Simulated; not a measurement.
Reactions of CH₄BClOS, SMILES `COB(S)Cl`.

Computed with an electronic-structure code on PBE0-D4/def2-TZVP structures; ΔE is electronic, products minus reactants. CCSD(T)/CBS adds triple-zeta CCSD(T) − MP2 to the extrapolated MP2 energy (def2 sets, frozen cores). This one scheme is used for every species. For Se outer-core shells are correlated without core-valence functions, which leaves a few kJ/mol of doubt a bond. Scalar relativity is left out up to krypton. Each species was taken in one conformer, which may not be the lowest.

(1) Order these by ΔE at CCSD(T)/CBS, lowest first. (An estimate is asked.)
A. `COB(S)Cl` + `CCNCF` → `COB(F)Cl` + `CCNCS`
B. `COB(S)Cl` + `CC1C=C1F` → `COB(C)S` + `FC1=CC1Cl`
C. `COB(S)Cl` + `F[SiH2]C=S` → `S=CB(S)Cl` + `CO[SiH2]F`
D. `COB(S)Cl` + `NC(F)=[Se]` → `COB(N)S` + `FC(Cl)=[Se]`
E. `COB(S)Cl` + `C[SiH]([AlH2])O[SiH3]` → `COB(S)O[SiH3]` + `C[SiH]([AlH2])Cl`

Largest T1 diagnostic: 0.015, for `NC(F)=[Se]`.

## Answers

(1) A (-72.8 kJ/mol), E (-36.6 kJ/mol), C (+6.0 kJ/mol), D (+73.0 kJ/mol), B (+84.7 kJ/mol).

Wall-clock times of runs on species here: PBE0-D4/def2-TZVP vibrational analysis (12 runs), 33 s to 3.5 min each. They ran on 2 to 4 threads of various AMD EPYC, Arm Neoverse and Intel Xeon processors (where recorded). Some shared hosts; development build.
